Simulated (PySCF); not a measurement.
At: excitation energy

At [Xe] 4f14 5d10 6s2 6p5 (2P) → At [Xe] 4f14 5d10 6s1 6p6 (2S), as a difference of total energies. All numbers are calculated (PySCF 2.14, a scalar-relativistic core potential, in aug-cc-pVTZ-PP with ECP60MDF (6s5p4d2f, 55 functions)). Correlated levels: valence: 5s2 5p6 5d10 frozen. The calculations carry no spin-orbit coupling.

```csv
method,excitation energy (eV)
UHF,14.723
LDA,12.737
PBE,12.679
PBE0,13.224
r2SCAN,13.041
B3LYP,13.076
BP86,12.682
wB97X,13.519
LC-wPBE,13.815
MP2 (valence),13.042
SCS-MP2 (valence),12.825
```

How much does correlation contribute at MP2 (valence)?

13.042 − (14.723) = -1.681 eV, measured against UHF.

The upper state lies above the first ionisation limit, where it may autoionise and the basis confines it.
